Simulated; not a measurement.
Reaction (cleavage of the Al–Ge bond): `[CH3][AlH][GeH2][CH3]` + `NC[SiH3]` → `[CH3][AlH][NH]C[SiH3]` + `[CH3][GeH3]`

Computed with an electronic-structure code on PBE0-D4/def2-TZVP structures; ΔE is electronic, products minus reactants. CCSD(T)/CBS is the MP2 limit (def2-TZVPP, def2-QZVPP) plus CCSD(T) − MP2 in def2-TZVPP, frozen cores. Functionals use def2-TZVPP. B3LYP here is the variant with VWN-RPA as its local correlation; programs differ in this. For Ge outer-core shells are correlated without core-valence functions, which leaves a few kJ/mol of doubt a bond. Scalar relativity is left out up to krypton. Each species was taken in one conformer, which may not be the lowest.

```
          level  ΔE (kJ/mol)
         r2SCAN        -78.4
           PBE0        -67.5
          B3LYP        -78.2
 MP2/def2-TZVPP        -84.7
CCSD/def2-TZVPP        -78.6
 MP2/def2-QZVPP        -84.2
   HF/CBS(def2)        -83.2
  MP2/CBS(def2)        -82.8
```

Question: What does CCSD(T)/CBS give? (Estimate.)

Answer: The calculation gave: -77.3 kJ/mol. The listed levels differ from it by -1.1, 9.8, -0.9, -7.4, -1.3, -6.9, -5.9, -5.5 kJ/mol.

Largest T1 diagnostic among the species: 0.012.

CCSD(T)/CBS has its own doubt, a few kJ/mol and more with outer-core shells, so smaller differences from it don't rank the levels.

Wall times of runs on species here (8 to 15 atoms): PBE0-D4/def2-TZVPP single point (4 runs), 1.9 to 3.9 s each; CCSD(T)/def2-TZVPP single point (4 runs), 32 s to 4.2 min each. They ran on 2 to 4 threads of various Arm Neoverse and Intel Xeon processors (where recorded). Some hosts were shared, so the times are rough. The program was a development build.
